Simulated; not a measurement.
Species: Rh III. Configuration: [Kr] 4d7. Method: Dirac Kohn-Sham, PBE, spin-unpolarised, spherical densities, finite nucleus; open shells fill j = l - 1/2 first; Fermi nuclear charge, rms radius 4.4945 fm; computed with a radial shooting solver on a logarithmic mesh with Libxc functionals.

Spin-orbit splittings of the eigenvalues, e(l+1/2) - e(l-1/2), with zeta = 2 splitting/(2l+1) and mean radii in bohr:

shell  occ.  splitting (eV)  zeta (eV)  <r> j=l-1/2  <r> j=l+1/2
2p        6           144.6      96.41       0.1203       0.1252
3p        6           24.88      16.59       0.3830       0.3938
3d       10           4.907      1.963       0.3683       0.3718
4p        6           3.935      2.624        1.055        1.085
4d        7          0.4448     0.1779        1.436        1.452
5p        0          0.3803     0.2535        3.172        3.246

The calculation behind this took 0.17 s of wall time on one thread of Intel Xeon Platinum 8259CL. The host was shared, so the time is rough.
